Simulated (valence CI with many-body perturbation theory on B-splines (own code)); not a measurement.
## Th⁹⁺: magnetic and hyperfine properties of the levels

Calculated by configuration interaction combined with many-body perturbation theory (CI+MBPT): three valence electrons over a frozen Dirac-Fock core [Xe] 4f14 5d10, radial functions for each j: 8 s, 8 p, 9 d, 9 f, 6 g, 3 h, 2 i, with the one-electron correlation potential Σ1, the two-electron term Σ2, the three-electron term Σ3, Breit, model QED; selected CI, second order for the rest, scaled by the run's own slope (own B-spline code, finite nucleus).

No measured levels were compared; by estimate levels hold to about 250 cm⁻¹ or 0.2 % of their energy and the worst to 1 %, as in measured heavy ions of charge 2 to 7; those with d or f electrons hold less well. The list stops below the first excitations out of the core.

A/g_I is the dipole constant over the nuclear g factor μ/I (μ in nuclear magnetons, uniformly magnetised nucleus), B/Q the quadrupole constant per barn. Both hold the static response of the core; the bare values leave it out. Large factors of s and p1/2 electrons are usually good to 5 to 10 %; those of open d and f shells near neutrality can be off by tens of per cent, and small factors of p3/2, d and f electrons come from cancelling terms and can be off by a factor of two or in sign, in half-filled shells by more. B is blank for J = 1/2, where it vanishes, and for nearly pure S terms. Energies count from the lowest level.

Levels are named by their leading jj configuration (3d3/2^4 stands for four electrons in 3d with j = 3/2), which in mixed levels can hold well under half, so a name can repeat and another be missing. Letters in brackets count levels of one name in rising energy.

| Level | E (eV) | g | A/g_I (MHz) | A/g_I bare | B/Q (MHz/b) | B/Q bare |
| --- | --- | --- | --- | --- | --- | --- |
| (6s^2 6p1/2) J=1/2 | 0.000 | 0.665 | 66600 | 62300 |  |  |
| (6s^2 6p3/2) J=3/2 | 10.860 | 1.334 | 4190 | 3470 | 10800 | 9590 |
| (6s 6p1/2^2) J=1/2 | 18.779 | 2.324 | 211000 | 196000 |  |  |
| (5f5/2 6s^2) J=5/2 | 21.445 | 0.856 | 398 | 581 | 1420 | 922 |
| (5f7/2 6s^2) J=7/2 | 22.164 | 1.143 | 402 | 636 | 1730 | 1010 |
| (6s 6p1/2 6p3/2) J=3/2 [a] | 27.143 | 1.675 | 51100 | 46900 | 9130 | 8060 |
| (6s 6p1/2 6p3/2) J=5/2 | 28.814 | 1.388 | 60700 | 56100 | 3670 | 3170 |
| (6s 6p1/2 6p3/2) J=3/2 [b] | 31.016 | 0.951 | -5990 | -5730 | 9760 | 8710 |
| (6s 6p1/2 6p3/2) J=1/2 | 31.797 | 1.168 | -66500 | -62400 |  |  |
| (5f5/2 6s 6p1/2) J=5/2 [a] | 37.702 | 0.726 | -13200 | -12100 | 820 | 376 |
| (6s^2 6d3/2) J=3/2 | 38.379 | 0.733 | -23900 | -22300 | 529 | 174 |
| (6s 6p3/2^2) J=5/2 | 38.454 | 1.358 | 37500 | 34600 | 3200 | 2740 |
| (5f7/2 6s 6p1/2) J=7/2 [a] | 38.627 | 1.094 | 18300 | 17300 | -1440 | -1760 |
| (5f7/2 6s 6p1/2) J=7/2 [b] | 39.266 | 1.211 | 30700 | 28800 | -383 | -757 |
| (5f5/2 6s 6p1/2) J=5/2 [b] | 39.293 | 1.103 | 7450 | 7250 | 2670 | 2110 |
| (5f7/2 6s 6p1/2) J=9/2 | 40.039 | 1.214 | 30900 | 29000 | -4810 | -4850 |
| (5f5/2 6s 6p1/2) J=3/2 | 40.252 | 0.738 | -31200 | -29000 | -2460 | -2440 |
| (5f7/2 6s 6p1/2) J=5/2 | 41.020 | 1.024 | -21300 | -19600 | -523 | -891 |
| (5f7/2 6s 6p1/2) J=7/2 [c] | 41.216 | 1.013 | 674 | 887 | 3080 | 2290 |
| (6s^2 6d5/2) J=5/2 | 42.232 | 1.183 | 19100 | 17700 | 5700 | 4800 |
| (6s 6p3/2^2) J=1/2 | 42.957 | 1.847 | 226000 | 211000 |  |  |
| (6s 6p3/2^2) J=3/2 | 43.400 | 1.146 | -35400 | -33500 | -3230 | -3000 |
| (5f5/2 6s 6p3/2) J=7/2 [a] | 48.560 | 1.162 | 22700 | 21100 | 2050 | 1680 |
| (5f7/2 6s 6p3/2) J=9/2 [a] | 48.776 | 1.251 | 22300 | 20900 | 5950 | 4970 |
| (5f5/2 6s 6p3/2) J=5/2 [a] | 48.862 | 1.101 | 10200 | 9500 | -2760 | -2450 |
| (5f7/2 6s 6p3/2) J=11/2 | 49.297 | 1.273 | 22000 | 20500 | 12500 | 10500 |
| (5f5/2 6s 6p3/2) J=3/2 [a] | 49.317 | 1.024 | 1910 | 1920 | -4500 | -3910 |
| (5f5/2 6s 6p3/2) J=1/2 | 49.590 | -0.003 | -78600 | -72300 |  |  |
| (5f7/2 6s 6p3/2) J=7/2 [a] | 49.875 | 1.196 | 22600 | 21200 | -3170 | -3040 |
| (5f7/2 6s 6p3/2) J=5/2 [a] | 50.337 | 1.049 | -14400 | -13200 | -5470 | -5040 |
| (6p1/2^2 6p3/2) J=3/2 | 50.343 | 1.328 | 3420 | 2540 | 9500 | 8360 |
| (5f5/2 6s 6p3/2) J=9/2 | 50.944 | 1.137 | 25400 | 23600 | 9180 | 7750 |
| (6s^2 7s) J=1/2 | 51.394 | 2.000 | 82100 | 77500 |  |  |
| (5f7/2 6s 6p3/2) J=3/2 | 52.056 | 0.809 | -46100 | -42200 | 3000 | 2470 |
| (5f5/2 6s 6p3/2) J=5/2 [b] | 52.404 | 0.960 | 10700 | 10000 | -6890 | -6330 |
| (5f5/2 6s 6p3/2) J=7/2 [b] | 52.501 | 0.979 | -10700 | -9930 | 6940 | 5890 |
| (5f7/2 6s 6p3/2) J=7/2 [b] | 52.961 | 1.056 | -13200 | -12100 | -4580 | -4540 |
| (5f7/2 6s 6p3/2) J=9/2 [b] | 53.146 | 1.124 | -12100 | -11200 | 11100 | 9320 |
| (5f5/2 6s 6p3/2) J=3/2 [b] | 53.509 | 0.786 | 24900 | 23600 | 2820 | 2310 |
| (5f7/2 6s 6p3/2) J=5/2 [b] | 54.192 | 1.190 | 20000 | 19200 | 4440 | 3590 |

Question: Take the isotope of mass number 229, with I = 5/2, μ = 0.46 μN and Q = 3.11 b. What is the hyperfine structure of (6s 6p1/2 6p3/2) J=3/2 [a]?

Answer: From the table A = 9400 MHz, B = 28400 MHz. Shifts from the centre of gravity in MHz: F = 1: -29500, F = 2: -33400, F = 3: -18000, F = 4: 42400.

Timing: the run behind this took 3.3 min of wall time on one thread of Intel Xeon at 2.3 GHz. The host was shared with other jobs.
